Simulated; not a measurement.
Reaction (formal loss of a carbene): `C[O][GeH]([F])[O]C` → `[CH2]` (triplet) + `C[O][GeH]([OH])[F]`

Program: an electronic-structure code. Geometries: PBE0-D4/def2-TZVP. ΔE: electronic, gas phase. CBS: MP2 limit from def2 TZ/QZ plus the TZ coupled-cluster correction, frozen cores. This one scheme is used for every species. Functionals use def2-TZVPP. B3LYP here is the variant with VWN-RPA as its local correlation; programs differ in this. Triplets are unrestricted, without spin–orbit coupling. For Ge outer-core shells are correlated without core-valence functions, which leaves a few kJ/mol of doubt a bond. Scalar relativity is left out up to krypton. One conformer a species, not always the lowest.

Is it downhill or uphill in electronic energy at CCSD(T)/CBS, and by how much? (Best estimate.)

The program gave: Uphill: ΔE = +90.1 kcal/mol.

What do these levels give: B3LYP-D4, ωB97X-V, ωB97M-V, B2PLYP, r2SCAN, SCS-MP2/def2-QZVPP? (Best estimate.)

The program gave: B3LYP-D4 89.9, ωB97X-V 93.8, ωB97M-V 91.0, B2PLYP 88.7, r2SCAN 84.8, SCS-MP2/def2-QZVPP 92.7 kcal/mol.

Largest T1 diagnostic among the species: 0.012.

From PBE to PBE0 (25 % exact exchange), in def2-TZVPP and without D4, ΔE moves by −2.2 kcal/mol. In def2-TZVPP, CCSD(T) changes the Hartree–Fock value by +30.4 kcal/mol (the triples alone add +2.5 kcal/mol) and MP2 changes it by +32.2 kcal/mol. The D4 term adds +2.3 kcal/mol with B3LYP and +1.2 kcal/mol with PBE0; it sums over pairs of atoms, weighted by their polarisabilities, and B3LYP, whose exchange is more repulsive, gets the larger term.

Wall-clock times of runs on species here (3 to 13 atoms): B97M-V/def2-TZVPP single point, 1.1 s on 2 threads; B3LYP-D4/def2-TZVPP single point (3 runs), 0.66 to 6.5 s each on 2 threads, plus one NVIDIA H100 GPU for one of the runs; CCSD(T)/def2-QZVPP single point, 5.5 s on 2 threads; PBE0-D4/def2-TZVP relaxation (3 runs), 2.4 to 46 s each on 2 threads, plus one NVIDIA H100 GPU for 2 of the runs. The processor was AMD EPYC 7R13. The hosts and some GPUs were shared with other jobs. The program was a development build.
